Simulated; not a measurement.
The numbers below are computed, except where a source is named.
Ionisation of the rutherfordium ion Rf3+, [Rn] 5f14 7s1, to Rf4+, [Rn] 5f14, under several functionals. Scalar-relativistic Kohn-Sham, spin-unpolarised, spherical densities, finite nucleus; a radial shooting solver on a logarithmic mesh with Libxc functionals.

| functional | E(Rf3+) (hartree) | Exc (hartree) | IE (eV) | -e(HOMO) (eV) | <r> HOMO (bohr) | IE error (eV) |
|---|---|---|---|---|---|---|
| PW91 | -38462.0118 | -594.4567 | 32.091 | 28.032 | 2.703 | +0.221 |
| RPBE | -38460.3172 | -592.8208 | 31.916 | 27.774 | 2.719 | +0.046 |
| PBEsol | -38450.5702 | -583.1523 | 31.881 | 27.962 | 2.694 | +0.011 |
| revPBE | -38460.0284 | -592.5283 | 31.830 | 27.790 | 2.710 | -0.040 |
| LDA (Slater exchange, Perdew-Zunger correlation) | -38441.0541 | -573.7517 | 32.319 | 28.412 | 2.684 | +0.449 |
| AM05 | -38442.1718 | -574.9123 | 31.830 | 27.939 | 2.694 | -0.040 |
| PBE | -38459.2942 | -591.7725 | 32.010 | 27.990 | 2.705 | +0.140 |
| LDA (Slater exchange, VWN5 correlation) | -38441.0808 | -573.7783 | 32.314 | 28.407 | 2.684 | +0.444 |
| SOGGA | -38449.7472 | -582.3254 | 31.782 | 27.815 | 2.699 | -0.088 |
| BLYP | -38460.7585 | -593.1729 | 32.240 | 28.145 | 2.706 | +0.370 |

NIST Atomic Spectra Database: 31.87 eV (theoretical). Closest: PBEsol. The Delta-SCF values span 0.54 eV, the total energies 20.96 hartree. The highest occupied level is 7s. Spin polarisation and multiplet splitting are left out, so open shells lie too high by an amount that depends on their filling.

Beside tabulated values, note that spin-unpolarised runs miss the spin-polarisation part of the exchange energy of open shells, and scalar-relativistic runs lack spin-orbit coupling.

Time and hardware: 20 timed runs behind this took 0.18 to 0.3 s of wall time each (median 0.19 s), on one thread (processor not recorded).
